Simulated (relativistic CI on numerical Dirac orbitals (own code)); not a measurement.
Radial parameters of Np LXVIII

These numbers are calculated, not measured: Dirac-Coulomb-Breit CI, orbitals from a KLI potential per configuration, QED by a radiative potential, unscaled Slater integrals (own radial code, finite nucleus).

Slater integrals F^k, G^k are unscaled and averaged over j, outside the closed core [Ne]; ζ comes from projecting the Hamiltonian with its Breit term on Σ l·s of the shell.

- 3s2 3p6 3d8: F^2(3d,3d) = 783070, F^4(3d,3d) = 505490, ζ(3d) = 651710 cm⁻¹; <r>(3d) = 0.1302, <r^2>(3d) = 0.01966 (bohr units).
- 3s2 3p5 3d9: ζ(3p) = 5.348e+06, F^2(3p,3d) = 683320, G^1(3p,3d) = 730890, G^3(3p,3d) = 485550, ζ(3d) = 648040 cm⁻¹; <r>(3p) = 0.143, <r^2>(3p) = 0.02384, <r>(3d) = 0.1303, <r^2>(3d) = 0.01969 (bohr units).
- 3s2 3p4 3d10: F^2(3p,3p) = 673210, ζ(3p) = 5.347e+06 cm⁻¹; <r>(3p) = 0.143, <r^2>(3p) = 0.02386 (bohr units).

(1) Give the Racah parameters of the d shell in 3s2 3p6 3d8.

Averages of the first 10 configurations, taken without configuration mixing, which lowers the lowest level and can move excited configurations by several eV; other configurations of the list can lie among them:

```tsv
Configuration	Parity	States	Average energy above the lowest level (eV)
3s2 3p6 3d8	even	45	170.4
3s2 3p5 3d9	odd	60	1130.0
3s2 3p4 3d10	even	15	2100.6
3s 3p6 3d9	even	20	2141.2
3p6 3d10	even	1	4126.8
3s 3p5 3d10	odd	12	3098.4
3s2 3p6 3d7 4s	even	240	3144.8
3s2 3p6 3d7 4p	odd	720	3529.6
3s2 3p4 3d9 4s	even	300	5050.8
3s2 3p6 3d7 4d	even	1200	3896.2
```

Results:

(1) B = F²/49 − 5F⁴/441 = 10250 cm⁻¹ and C = 35F⁴/441 = 40118 cm⁻¹.

The run behind this took 0.68 s of wall time on one thread (processor not recorded).
